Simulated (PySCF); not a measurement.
Start geometry of `C[O](C)->[Ti]([F])([F])([F])([F])<-[O](C)C` (trans-Ti(OMe2)2F4) from GFN2-xTB (Å):
```
atom  x, y, z in Å
Ti1    0.062   -0.076    0.013
O2     0.004    0.011    2.035
C3    -0.572    1.172    2.644
C4     1.303   -0.432    2.661
H5    -1.443    1.405    2.109
H6     0.178    2.035    2.588
H7    -0.699    0.957    3.725
H8     2.049    0.327    2.582
H9     0.993   -0.650    3.785
H10    1.497   -1.353    2.174
O11   -0.046   -0.034   -2.015
C12   -1.183    0.446   -2.653
C13    0.422   -1.152   -2.698
H14   -1.546    1.361   -2.125
H15   -2.017   -0.334   -2.597
H16   -0.996    0.711   -3.705
H17   -0.192   -1.988   -2.598
H18    0.694   -0.952   -3.707
H19    1.424   -1.455   -2.135
F20    1.677    0.065   -0.058
F21   -1.799   -0.046    0.040
F22   -0.028    1.690   -0.102
F23    0.074   -1.716    0.013
```

Q: What comes out of this run: PBE0-D3(BJ)/def2-SVP geometry optimisation, gas phase in PySCF?

A: 
```
atom  x, y, z in Å
Ti1   -0.019    0.023   -0.005
O2     0.381    0.454    2.072
C3    -0.589    0.967    2.970
C4     1.619    0.165    2.704
H5    -1.504    1.142    2.399
H6    -0.218    1.905    3.415
H7    -0.785    0.233    3.769
H8     2.023    1.081    3.164
H9     1.469   -0.603    3.480
H10    2.303   -0.195    1.931
O11   -0.404   -0.421   -2.078
C12   -0.915    0.524   -3.003
C13   -0.128   -1.680   -2.671
H14   -1.077    1.459   -2.460
H15   -1.861    0.150   -3.428
H16   -0.185    0.687   -3.813
H17   -1.050   -2.096   -3.108
H18    0.632   -1.558   -3.461
H19    0.238   -2.341   -1.881
F20    1.770    0.032   -0.045
F21   -1.701    0.135    0.598
F22   -0.100    1.691   -0.650
F23   -0.042   -1.765    0.078
```

The energy falls by 192.0 kJ/mol over 25 energy and gradient evaluations, the largest force component goes from 0.1378 to 3.2e-04 Eh/bohr, and the atoms move by 0.748 Å rms after alignment. The bond that changes most is Ti1–F20 (ends: titanium bonded to 4 F and 2 O; fluorine bonded to Ti), which lengthens by 0.167 Å. Bonds longer at the end by more than 0.005 Å: 12 of 22; shorter: 9. Among the angles that change most is F22–Ti1–F23, from 175.5° to 161.2°. Among the dihedrals that turn most is Ti1–O2–C4–H10, from -50° to 6°. Rotational constants go from 1533, 711.5, 633.2 to 1491, 605.0, 567.1 MHz. The orientation of the end geometry is arbitrary; only internal coordinates are fixed.

The run used 231 basis functions and 195 SCF cycles in all. On 2 threads, Intel Xeon Platinum 8259CL at 2.50 GHz (x86_64), no GPU, shared host with 96 logical CPUs at a one-minute load of 45, this took 12 min wall, 28 min CPU and 1.7 GiB of memory at its peak.

No PBE0-D3(BJ)/def2-SVP frequencies stand behind this structure, so it isn't proved a minimum.
